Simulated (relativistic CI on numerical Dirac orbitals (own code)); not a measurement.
**Calculated levels, Bh⁵⁺**

Calculated at this level of theory: Dirac-Coulomb-Breit CI, orbitals from a KLI potential per configuration, model QED, valence Slater integrals scaled by 0.85, P86 correlation energy added to each configuration (own radial code, finite nucleus).

Configuration list (outside the closed core [Xe] 4f14 5d10 6s2): 5f14 6p6 6d2, 5f14 6p6 6d 7s, 5f14 6p6 7s2, 5f14 6p6 6d 7p, 5f14 6p6 6d 6f, 5f14 6p6 7s 7p, 5f14 6p6 6f2, 5f14 6p6 6d 6g, 5f14 6p6 6d 8s, 5f14 6p6 6d 7d, 5f14 6p5 6d3, 5f14 6p6 6d 8p, 5f14 6p6 6f 7s, 5f14 6p6 7p2, 5f14 6p6 5g2, 5f13 6p6 6d3, 5f14 6p6 6d 7f, 5f14 6p6 6d 9s, 5f14 6p6 6d 5g, 5f14 6p6 6d 9p, 5f13 6p6 6d2 7s, 5f14 6p6 6g2, 5f14 6p6 5g 7s, 5f14 6p5 6d2 6f, 5f14 6p6 6f 7p, 5f13 6p6 6d2 5g, 5f14 6p6 6g 7s, 5f13 6p6 6d2 7p, 5f14 6p5 6d2 7s, 5f14 6p6 5g 6f, 5f14 6p6 6f 6g. Double excitations out of closed p, d and f shells are left out; levels of such configurations are missing from the list, as are those of other unlisted configurations, and high levels can miss mixing partners. These lack a partner that the ground configuration has and come out too high: 5f13 6p6 6d2 7s, 5f14 6p5 6d2 6f, 5f13 6p6 6d2 5g, 5f13 6p6 6d2 7p, 5f14 6p5 6d2 7s.

The lowest level is 5f14 6p6 6d2 3F_2, with 80 % of that term; Hund's rules for 5f14 6p6 6d2 give 3F with J = 2, in agreement.

```
No.   Configuration  Term  J  E (cm⁻¹)    %  Lifetime (s)  jj configuration (%)
  1    5f14 6p6 6d2    3F  2       0.0   80                        6d3/2^2 (96)
  2    5f14 6p6 6d2    3P  0   14226.7   82      2.32e+00          6d3/2^2 (93)
  3    5f14 6p6 6d2    3F  3   14931.3  100      1.46e-02     6d3/2 6d5/2 (100)
  4    5f14 6p6 6d2    1D  2   21559.7   42      2.30e-02      6d3/2 6d5/2 (93)
  5    5f14 6p6 6d2    3F  4   22985.3   59      1.57e-01      6d3/2 6d5/2 (83)
  6    5f14 6p6 6d2    3P  1   24969.9  100      3.94e-02     6d3/2 6d5/2 (100)
  7    5f14 6p6 6d2    1G  4   36841.7   59      9.39e-03          6d5/2^2 (83)
  8    5f14 6p6 6d2    3P  2   38895.6   58      1.07e-02          6d5/2^2 (88)
  9  5f14 6p6 6d 7s    3D  1   47092.5  100      8.45e-03        6d3/2 7s (100)
 10  5f14 6p6 6d 7s    3D  2   50657.6   82      6.47e-03         6d3/2 7s (83)
 11    5f14 6p6 6d2    1S  0   56916.1   78      3.10e-03          6d5/2^2 (89)
 12  5f14 6p6 6d 7s    3D  3   64219.5  100      5.21e-03        6d5/2 7s (100)
 13  5f14 6p6 6d 7s    1D  2   73768.2   78      2.84e-03         6d5/2 7s (87)
 14    5f14 6p6 7s2    1S  0  104700.9   93      1.70e-03           closed (93)
 15  5f14 6p6 6d 7p   3F°  2  116344.8   72      3.58e-10      6d3/2 7p1/2 (99)
 16  5f14 6p6 6d 7p   3D°  1  121875.0   55      2.22e-10      6d3/2 7p1/2 (96)
 17  5f14 6p6 6d 7p   3P°  2  137337.6   40      2.25e-10      6d5/2 7p1/2 (98)
 18  5f14 6p6 6d 7p   3F°  3  138773.9   52      2.48e-10      6d5/2 7p1/2 (97)
 19  5f14 6p6 7s 7p   3P°  0  159777.9   90      5.72e-10         7s 7p1/2 (90)
 20  5f14 6p6 6d 7p   3D°  2  163618.2   47      1.03e-10      6d3/2 7p3/2 (98)
 21  5f14 6p6 7s 7p   3P°  1  163844.9   34      1.99e-10      6d3/2 7p3/2 (54)
 22  5f14 6p6 6d 7p   3F°  3  167274.7   46      1.07e-10      6d3/2 7p3/2 (95)
 23  5f14 6p6 6d 7p   3P°  0  170846.9   90      8.58e-11      6d3/2 7p3/2 (90)
 24  5f14 6p6 7s 7p   3P°  1  171828.7   44      9.31e-11         7s 7p1/2 (48)
 25  5f14 6p6 6d 7p   3F°  4  182866.1   99      1.40e-10      6d5/2 7p3/2 (99)
 26  5f14 6p6 6d 7p   3P°  2  183434.7   52      1.08e-10      6d5/2 7p3/2 (98)
 27  5f14 6p6 6d 7p   3D°  3  184267.4   56      8.66e-11      6d5/2 7p3/2 (95)
 28  5f14 6p6 6d 7p   1P°  1  188999.8   57      1.47e-10      6d5/2 7p3/2 (90)
 29  5f14 6p6 7s 7p   3P°  2  211642.0   99      1.57e-10         7s 7p3/2 (99)
 30  5f14 6p6 7s 7p   1P°  1  228813.8   75      5.26e-11         7s 7p3/2 (85)
 31  5f14 6p6 6d 6f   3H°  4  247988.6   49      2.94e-10      6d3/2 6f5/2 (80)
 32    5f14 6p6 7p2    3P  0  248927.6   54      1.90e-10          7p1/2^2 (72)
 33  5f14 6p6 6d 6f   3F°  2  248978.4   65      9.89e-11      6d3/2 6f5/2 (94)
 34  5f14 6p6 6d 6f   3H°  4  250258.2   38      9.36e-11      6d3/2 6f7/2 (77)
 35  5f14 6p6 6d 6f   3G°  3  250626.3   52      5.64e-11      6d3/2 6f5/2 (51)
 36  5f14 6p6 6d 7d    3D  1  251924.4   62      1.22e-10      6d3/2 7d3/2 (93)
 37  5f14 6p6 6d 7d    3G  3  252158.7   72      1.23e-10      6d3/2 7d3/2 (98)
 38  5f14 6p6 6d 6f   1F°  3  253185.5   28      5.51e-11      6d3/2 6f7/2 (49)
 39  5f14 6p6 6d 6f   3H°  5  253438.4   75      1.43e-10      6d3/2 6f7/2 (88)
 40  5f14 6p6 6d 7d    3F  2  255406.4   68      1.22e-10      6d3/2 7d3/2 (92)
 41  5f14 6p6 6d 6f   3P°  2  256039.3   44      6.36e-11      6d3/2 6f7/2 (91)
 42  5f14 6p6 6d 8s    3D  2  257039.6   41      1.62e-10         6d3/2 8s (62)
 43  5f14 6p6 6d 8s    3D  1  257575.9   92      1.52e-10         6d3/2 8s (92)
 44  5f14 6p6 6d 7d    3F  3  258309.9   34      1.95e-10      6d3/2 7d5/2 (96)
 45  5f14 6p6 6d 6f   3D°  1  258448.3   57      6.00e-11      6d3/2 6f5/2 (86)
 46  5f14 6p6 6d 7d    3D  2  260405.7   46      1.90e-10      6d3/2 7d5/2 (61)
 47  5f14 6p6 6d 7d    3G  4  260652.4   70      1.98e-10      6d3/2 7d5/2 (95)
 48  5f14 6p6 6d 7d    3S  1  261396.0   35      2.14e-10      6d3/2 7d5/2 (92)
 49  5f14 6p6 6d 6f   1G°  4  265265.2   45      1.44e-10      6d5/2 6f7/2 (78)
 50  5f14 6p6 6d 6f   3H°  6  267007.8   99      9.49e-05      6d5/2 6f7/2 (99)
 51  5f14 6p6 6d 7d    3P  0  267041.7   60      5.24e-11      6d3/2 7d3/2 (70)
 52  5f14 6p6 6d 6f   3G°  4  267696.2   56      5.74e-11      6d5/2 6f5/2 (75)
 53  5f14 6p6 6d 6f   1D°  2  268158.8   42      8.33e-11      6d5/2 6f5/2 (58)
 54  5f14 6p6 6d 6f   3F°  3  268762.2   35      6.20e-11      6d5/2 6f5/2 (89)
 55  5f14 6p6 6d 6f   3G°  5  270010.1   77      4.62e-11      6d5/2 6f7/2 (58)
 56  5f14 6p6 6d 7d    3F  3  271354.1   64      1.22e-10      6d5/2 7d3/2 (95)
 57  5f14 6p6 6d 7d    3D  2  272647.3   25      1.36e-10      6d5/2 7d3/2 (80)
 58  5f14 6p6 6d 6f   3P°  2  273781.8   48      6.11e-11      6d5/2 6f7/2 (58)
 59  5f14 6p6 6d 6f   1F°  3  273795.5   47      4.51e-11      6d5/2 6f7/2 (91)
 60  5f14 6p6 6d 7d    3D  3  273867.3   38      1.81e-10      6d5/2 7d5/2 (65)
 61  5f14 6p6 6d 6f   3P°  1  274189.4   65      6.56e-11      6d5/2 6f5/2 (93)
 62  5f14 6p6 6d 7d    3F  4  274281.6   37      1.36e-10      6d5/2 7d3/2 (88)
 63  5f14 6p6 6d 6f   3P°  0  274786.3   96      7.17e-11      6d5/2 6f5/2 (96)
 64  5f14 6p6 6d 7d    3P  1  274860.6   51      1.72e-10      6d5/2 7d3/2 (80)
 65  5f14 6p6 6d 7d    3G  5  276701.0  100      2.08e-10     6d5/2 7d5/2 (100)
 66  5f14 6p6 6d 8s    3D  3  277015.4   63      1.68e-10         6d5/2 8s (63)
 67  5f14 6p6 6d 8s    1D  2  277223.6   50      1.68e-10         6d5/2 8s (79)
 68  5f14 6p6 6d 7d    3S  1  278348.5   53      1.84e-10      6d5/2 7d5/2 (84)
 69  5f14 6p6 6d 6f   1H°  5  279796.9   80      3.28e-11      6d5/2 6f5/2 (51)
 70  5f14 6p6 6d 7d    3F  4  280361.6   55      1.92e-10      6d5/2 7d5/2 (92)
```

Energies count from the lowest computed level; ° marks odd parity; lifetimes are radiative, by E1, M1, E2 decay to levels of this space only. Filled j subshells are mostly left out of the jj labels.

The mean weight of the leading LS term, summed over parents, in these 70 levels is 63 %, and that of the leading jj configuration (from the same eigenvectors) 85 %, so jj coupling describes them better and the LS labels are nominal.

At this charge configurations can still be misplaced by up to about 7 % of their energy. Levels and lines within the n = 5 or 6 shells can be off by up to 10 % or somewhat more, and those that change n by about 2 %, since core polarisation is missing.

LS names give the leading component of a level, which can be under half, so a name can repeat, a term be missing and a line seem to break the LS rules.

The calculation behind this took 6.1 s of wall time on one thread of Arm Neoverse V2. The host was shared with other jobs, which can slow a run.
